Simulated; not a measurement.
Reactions of C2H6Cl2InN, SMILES `C[N](C)[In]([Cl])[Cl]`.

Computed with an electronic-structure code on PBE0-D4/def2-TZVP structures; ΔE is electronic, products minus reactants. CCSD(T)/CBS adds triple-zeta CCSD(T) − MP2 to the extrapolated MP2 energy (def2 sets, frozen cores). This one scheme is used for every species. DFT in def2-TZVPP. Open shells (•) are unrestricted, without spin–orbit coupling. def2 core potentials past Kr. For As, Br, Ga, In, Mg, W outer-core shells are correlated without core-valence functions, which leaves a few kJ/mol of doubt a bond. Scalar relativity is left out up to krypton. One conformer a species, not always the lowest.

```
                                                                                                   reaction  CCSD/CBS(def2) (kJ/mol)  B2PLYP (kJ/mol)
                                     `C[N](C)[In]([Cl])[Cl]` + `N=CCN` → `C/N=C\CN` + `C[NH][In]([Cl])[Cl]`                       13               11
                         `C[N](C)[In]([Cl])[Cl]` + `O[CH2][ZnH]` → `C[N](C)[In]([OH])[Cl]` + `Cl[CH2][ZnH]`                       33               35
                                  `C[N](C)[In]([Cl])[Cl]` + `[SiH3]`• → `[CH2][N](C)[In]([Cl])[Cl]`• + SiH₄                      -94             -101
                              `C[N](C)[In]([Cl])[Cl]` + silanol → `[SiH3][O][In]([Cl])[Cl]` + dimethylamine                      -25              -27
`C[N](C)[In]([Cl])[Cl]` + `[CH3][W]([OH])(=[S])=[S]` → `[OH][In]([Cl])[Cl]` + `C[N](C)[W]([CH3])(=[S])=[S]`                      -15              -17
                       `C[N](C)[In]([Cl])[Cl]` + `[CH3][Mg][Br]` → `C[CH2][Mg][Br]` + `C[NH][In]([Cl])[Cl]`                       -2               -3
                         `C[N](C)[In]([Cl])[Cl]` + `O[AsH][SiH3]` → `CO[AsH][SiH3]` + `C[NH][In]([Cl])[Cl]`                       26               22
                  `C[N](C)[In]([Cl])[Cl]` + `[NH2][GaH][CH2]F` → `C[NH][GaH][CH2]F` + `C[NH][In]([Cl])[Cl]`                       14               11
                                       `C[N](C)[In]([Cl])[Cl]` + H₂O → `[OH][In]([Cl])[Cl]` + dimethylamine                       -6              -17
                                       `C[N](C)[In]([Cl])[Cl]` + HBr → `[Cl][In]([Cl])[Br]` + dimethylamine                     -114             -117
```

Problem. Give the CCSD(T)/CBS values in the same order. (Estimate.)

Solution. Computed: 14, 31, -94, -22, -19, -1, 28, 15, -3, -109 kJ/mol.

Largest T1 diagnostic: 0.022, for `[CH3][W]([OH])(=[S])=[S]`.

Wall times of runs on species here (2 to 16 atoms): PBE0-D4/def2-TZVPP single point (25 runs), 0.2 to 9 s each on 2 to 4 threads, plus one NVIDIA H100 GPU for 4 of the runs; PBE0-D4/def2-TZVP relaxation (25 runs), 0.8 s to 2.6 min each on 2 to 4 threads, plus one NVIDIA H100 GPU for 4 of the runs; CCSD(T)/def2-TZVPP single point (23 runs), 0.3 s to 5.1 min each on 2 to 4 threads, plus one NVIDIA H100 GPU for 5 of the runs; PBE0-D4/def2-TZVP vibrational analysis (22 runs), 0.8 s to 13 min each on 2 to 4 threads, plus one NVIDIA H100 GPU for 3 of the runs. They ran on various AMD EPYC, Arm Neoverse and Intel Xeon processors (where recorded). Some hosts and some GPUs were shared with other jobs. The program was a development build.
